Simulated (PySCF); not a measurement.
A series of related compounds: SMILES COC(=O)c1occp1, C₅H₅O₃P; `COC(=O)c1occ(C(F)(F)F)p1`, C₆H₄F₃O₃P; `InChI=1S/C6H7O3P/c1-4-3-9-6(10-4)5(7)8-2/h3H,1-2H3`; SMILES COC(=O)c1occ(SC)p1, C₆H₇O₃PS; `InChI=1S/C7H5O3P/c1-3-5-4-11-7(10-5)6(8)9-2/h1,4H,2H3`; SMILES C1(C(OC)=O)=PC=C([SiH3])O1, C₅H₇O₃PSi; `O1C(C(OC)=O)=PC=C1OC`, C₆H₇O₄P.

[PySCF 2.14: GFN2-xTB geometry; σ from GIAO-PBE0/pcSseg-1; isolated molecule; one conformer; non-relativistic Hamiltonian; equivalent nuclei averaged]

Shifts are taken against calculated references (same method and geometry level): H3PO4 for ³¹P (318.38 ppm).

Problem. How does the ³¹P shift change along the series?

Solution. 
```
                compound                 change  δ (ppm)  HOMO–LUMO gap (eV)
          COC(=O)c1occp1                   base    191.7                5.23
COC(=O)c1occ(C(F)(F)F)p1      H replaced by CF3    189.4                5.31
       COC(=O)c1occ(C)p1      H replaced by CH3    200.1                5.17
      COC(=O)c1occ(SC)p1     H replaced by SCH3    177.9                4.29
     C#Cc1cpc(C(=O)OC)o1  H replaced by ethynyl    193.6                4.76
  COC(=O)c1oc([SiH3])cp1     H replaced by SiH3    187.8                5.15
      COC(=O)c1oc(OC)cp1     H replaced by OCH3    212.1                4.72
```

Time and hardware: 7 timed runs behind this (PBE0/pcSseg-1 NMR shielding; inputs of 14 to 18 atoms) took 48 s to 2.9 min of wall time each (median 80 s), on one thread of various AMD EPYC and Arm Neoverse processors (where recorded). Some hosts were shared, so the times are rough.
